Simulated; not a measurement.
Starting geometry of a relaxation: [Cl2GeH]+, multiplicity 3.

```xyz
4

Cl    -0.9239    -1.7606     0.0044
Ge     0.1430     0.0003     0.0117
Cl    -0.9041     1.7457     0.0007
H      1.6850     0.0146    -0.0168
```
Charge +1, spin multiplicity 3.

Level of theory: PBE0/def2-TZVP, unrestricted.

After 10 energy evaluations the energy has fallen by 50.6 kcal/mol and the intended bonds are there. The end point (Cs): minimum.

Final geometry:
```xyz
4

Cl    -1.0974    -1.3386    -0.1590
Ge     0.4732     0.0016     0.6356
Cl    -1.0941     1.3401    -0.1678
H      1.7182    -0.0032    -0.3088
```

At this level the state lies 62.2 kcal/mol above the end found at multiplicity 1. At the end point <S²> = 2.01. Bonds are judged by distance (1.2 times the sum of covalent radii, 1.32 for bridging hydrogen, 1.5 where pieces are held stiffly; atoms across a flat four-ring of two O, N, S or halogen bridges, and doubly bridged s-block atoms, are not joined).
